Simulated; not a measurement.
The numbers below are computed, except where a source is named.
Correlation energies from several functionals, in hartree. Species: Cd+ [Kr] 4d10 5s1; Rn3+ [Hg] 6p3. Code: a radial shooting solver on a logarithmic mesh with Libxc functionals. Model: non-relativistic Kohn-Sham, r2SCAN, spin-polarised, spherical densities, point nucleus; meta-GGA in the generalised Kohn-Sham scheme. Every spin shell is full or empty, so the densities are truly spherical. Functionals are evaluated on that one density, not self-consistently.

PW92: Cd+ -4.5078; Rn3+ -8.8248
PZ: Cd+ -4.5051; Rn3+ -8.8316
PBE: Cd+ -2.5117; Rn3+ -5.1975
PBEsol: Cd+ -2.8411; Rn3+ -5.8132
P86: Cd+ -2.8420; Rn3+ -5.8404
PW91: Cd+ -2.7135; Rn3+ -5.5791
AM05: Cd+ -4.1983; Rn3+ -8.3301
OP (B88): Cd+ -2.3254; Rn3+ -4.4632
TPSS: Cd+ -2.5124; Rn3+ -5.1931
revTPSS: Cd+ -2.5420; Rn3+ -5.2341
B95: Cd+ -3.0507; Rn3+ -6.4831
Tao-Mo: Cd+ -2.4254; Rn3+ -5.0842

Time and hardware: of two timed runs behind this, the shorter took 0.16 s of wall time and the longer 0.21 s, on one thread (processor not recorded).
